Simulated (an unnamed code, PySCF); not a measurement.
System: CH₅O₃Si (charge 0, doublet). It need not be the lowest isomer of its formula. 
Coordinates optimised at B3LYP-D3(BJ)/def2-TZVP (unnamed code):
```xyz
10

Si    -0.0127    -0.0052     0.0101
C     -1.7481     0.5725    -0.0456
O      0.2222    -1.5097    -0.6068
O      0.9705     0.9494    -0.9102
O      0.3800    -0.0252     1.6011
H     -2.2558     0.7993    -0.9763
H     -2.3558     0.6809     0.8447
H      0.5816    -1.5596    -1.4963
H      0.9364     1.8981    -0.7658
H      1.1787    -0.4963     1.8528
```
Charge 0, spin multiplicity 2.

Dipole moments at this geometry, in debye (magnitudes).

| level | program | dipole (D) |
|---|---|---|
| revPBE/def2-TZVPD | unnamed code | 1.28 |
| r2SCAN/def2-TZVPD | unnamed code | [?] |
| r2SCANh/def2-TZVPD | unnamed code | 1.34 |
| r2SCAN0/def2-TZVPD | unnamed code | 1.37 |
| M06-2X/def2-TZVPD | PySCF | 1.37 |
| CCSD(T)/aug-cc-pV(D+d)Z | unnamed code | [?] |

Question: What belongs in the gaps?

Answer: 
- r2SCAN/def2-TZVPD, dipole (D): 1.33
- CCSD(T)/aug-cc-pV(D+d)Z, dipole (D): 1.33
